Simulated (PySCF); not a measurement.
Results of a calculation; reference values are marked as such.
C2H9Ge2

C2H9Ge2 is a small molecule (built as: Ge site whose three back bonds go to CH3, CH3, GeH3), neutral, doublet. The structure, one conformer, was relaxed in the gas phase by PBE0-D3(BJ)/def2-SVP. No frequency run checks that it is a minimum.

SMILES: [CH3][Ge]([CH3])[GeH3]

```
atom   x (Å)   y (Å)   z (Å)
 Ge1  -0.563  -0.154   0.420
  C2   0.862  -1.224   1.256
  C3  -1.085  -1.009  -1.275
 Ge4   0.119   2.157   0.094
  H5   0.487  -2.230   1.494
  H6   1.710  -1.324   0.560
  H7   1.220  -0.753   2.183
  H8  -1.861  -0.427  -1.791
  H9  -0.207  -1.092  -1.935
 H10  -1.472  -2.021  -1.082
 H11   1.304   2.299  -0.891
 H12  -1.055   2.987  -0.464
 H13   0.551   2.774   1.439
```

EPR values by unrestricted B3LYP, IGLO-III on C, def2-TZVP-core on Ge, pcH-1 on H (-core: s and p functions uncontracted, three tight s functions added).

Predict g and the largest hyperfine couplings. Where does the spin sit?

g = 2.0016, 2.0174, 2.0236. The spin sits on Ge1 (85 %, bonded to 2 C + 1 Ge) by Mulliken populations.
| atom | isotope | isotropic (MHz) | dipolar, principal values (MHz) |
| --- | --- | --- | --- |
| Ge1 | 73Ge | -174.1 | -64.2, 32.0, 32.2 |
| H11 | 1H | 82.0 | -1.9, -0.4, 2.3 |
| H6 | 1H | 57.6 | -4.0, 0.9, 3.2 |
| H9 | 1H | 57.5 | -4.0, 0.9, 3.2 |
| Ge4 | 73Ge | -29.7 | -6.2, 2.4, 3.8 |
| C2 | 13C | 21.7 | -4.3, -3.9, 8.2 |

How do the isotropic couplings move with BHandHLYP?

Ge1 -174.1 to -191.3 MHz, H11 82.0 to 78.5 MHz, H6 57.6 to 55.8 MHz, H9 57.5 to 55.7 MHz.

Hyperfine couplings lack scalar relativity, which matters from Cu on.

The 2 runs behind this took 11 min in all, one thread each of Arm Neoverse V2 on a shared host, launched as `OMP_NUM_THREADS=1 python cluster_run.py task.json out`.
